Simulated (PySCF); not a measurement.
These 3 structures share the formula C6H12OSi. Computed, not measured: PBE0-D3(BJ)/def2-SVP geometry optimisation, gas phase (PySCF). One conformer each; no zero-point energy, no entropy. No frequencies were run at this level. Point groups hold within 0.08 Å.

Task: Order them by energy at this level, lowest first, and give relative energies in kcal/mol.
A. `[CH3:1][CH2:2][O:3][C@H:4]1[CH:5]=[CH:6][CH2:7][SiH2:8]1` with C1–C2–O3–C4 177°, C2–O3–C4–C5 170°
B. `[CH3:1][CH2:2][O:3][SiH:4]1[CH2:5][CH:6]=[CH:7][CH2:8]1` with C1–C2–O3–Si4 178°, C2–O3–Si4–C5 176°
C. `[CH2:1]=[CH:2][O:3][SiH2:4][CH:5]1[CH2:6][CH2:7][CH2:8]1` with C1–C2–O3–Si4 -1°, C2–O3–Si4–C5 180°, O3–Si4–C5–C6 164°, Si4–C5–C6–C7 -100°, C5–C6–C7–C8 -16°, C6–C7–C8–C5 16°, Si4–C5–C8–C7 99°

Result: B (0.0), C (28.6), A (38.0).

As drawn, the lowest has an Si–O bond, which the highest lacks.

```csv
SMILES,E (Eh),E rel (kcal/mol),dipole (D),point group,"A, B, C (MHz)"
CCO[SiH]1CC=CC1,-599.81444,0.0,0.83,C1,"3695, 930.0, 868.8"
C=CO[SiH2]C1CCC1,-599.76886,28.6,1.08,C1,"4838, 812.3, 767.7"
CCO[C@H]1C=CC[SiH2]1,-599.75389,38.0,0.81,C1,"3633, 986.1, 840.3"
```

Task: How do the relative energies change in single points at PBE0/pcSseg-1 (no added dispersion term) on the same geometries?

Result: 
| SMILES | PBE0-D3(BJ)/def2-SVP (kcal/mol) | PBE0/pcSseg-1 (kcal/mol) | shift |
| --- | --- | --- | --- |
| CCO[SiH]1CC=CC1 | 0.0 | 0.0 | 0.0 |
| C=CO[SiH2]C1CCC1 | 28.6 | 29.9 | +1.3 |
| CCO[C@H]1C=CC[SiH2]1 | 38.0 | 38.7 | +0.7 |

Each column counts from its own lowest isomer. The order is unchanged; the largest shift is 1.3 kcal/mol.

Wall times with 20 atoms in the input: PBE0/pcSseg-1 NMR shielding (3 runs), 33 to 85 s each; PBE0-D3(BJ)/def2-SVP geometry optimisation (3 runs), 3.4 to 5.7 min each. They ran on one thread of various Arm Neoverse and Intel Xeon processors. The times give a sense of scale, and aren't a controlled comparison. The hosts were shared with other jobs.
